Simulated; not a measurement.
## Ligand exchange: CH3Na + B(CH3)(SH)2 → NaSH + B(CH3)2(SH)

Species: CH3Na `[CH3][Na]`, singlet; B(CH3)(SH)2, singlet; NaSH `[Na][SH]`, singlet; B(CH3)2(SH), singlet. The partners trade CH3 for SH: Na–CH3 and B–SH bonds give way to Na–SH and B–CH3.

Shapes, held fixed at every level: PBE0-D4/def2-TZVP. Flexible molecules stand in one conformer, not always the lowest. Programs: an electronic-structure code. Electronic energies: no zero-point or thermal term.

**Question.** Estimate ΔE of this reaction.

**Answer.** The highest level, CCSD(T)/def2-TZVPP, gives ΔE = -128.7 kJ/mol; the levels span -162.9 to -112.9. The column of differences is taken from that level and isn't an error. No measured value is set beside it here. Correlated rows may include outer-core shells of Na, which these sets cover unevenly. Core time is wall time times threads, on shared x86 and Arm servers, and rough.

```
               level                   kind  ΔE (kJ/mol)  less CCSD(T)/def2-TZVPP core time (sum over the molecules)
       HF/def2-TZVPP           Hartree–Fock       -162.9                    -34.2                                  –
   PBE-D4/def2-TZVPP                    GGA       -112.9                    +15.8                               22 s
r2SCAN-D4/def2-TZVPP               meta-GGA       -131.9                     -3.2                               31 s
 B3LYP-D4/def2-TZVPP          global hybrid       -123.7                     +5.0                               43 s
  PBE0-D4/def2-TZVPP          global hybrid       -128.0                     +0.7                               19 s
      MP2/def2-TZVPP    perturbation theory       -126.4                     +2.3                                  –
  CCSD(T)/def2-TZVPP  coupled cluster or CI       -128.7                      0.0                            4.8 min
```

Time and hardware: 23 timed runs behind this (inputs of 3 to 11 atoms) needed 0.65 s to 2.7 min of wall time each (median 3.9 s), on 2 threads of AMD EPYC 7R13 (where recorded), plus one NVIDIA H100 GPU for one of the runs. Of these: PBE-D4/def2-TZVPP single point (4 runs), 0.65 to 6 s each on 2 threads; PBE0-D4/def2-TZVP vibrational analysis (3 runs), 5.5 s to 2.7 min each on 2 threads. The times give a sense of scale, and aren't a controlled comparison. Some hosts and some GPUs were shared, and the program was a development build.
